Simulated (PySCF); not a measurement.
ClTl, singlet, geometry from GFN2-xTB (such geometries of metal compounds can be far from the true shape) (core potentials on Tl).

The PySCF input:
```python
from pyscf import gto, scf, dft

mol = gto.M(
    atom='''
Tl   -0.00000000   -0.00000000   -0.44980442
Cl    0.00000000    0.00000000    2.14318575
''',
    basis='def2-svp',
    ecp={'Tl': 'def2-svp'},
    verbose=4,
)

mf = dft.RKS(mol)
mf.xc = 'b3lyp'
mf.kernel()
```

Task: What does this run give for the HOMO energy, number of basis functions, Mulliken (on the basis functions themselves) charges in atom order, HOMO-LUMO gap?

Result: 
- HOMO energy = -7.03 eV
- number of basis functions = 44
- Mulliken (on the basis functions themselves) charges in atom order = Tl1 0.41, Cl2 -0.41
- HOMO-LUMO gap = 5.02 eV
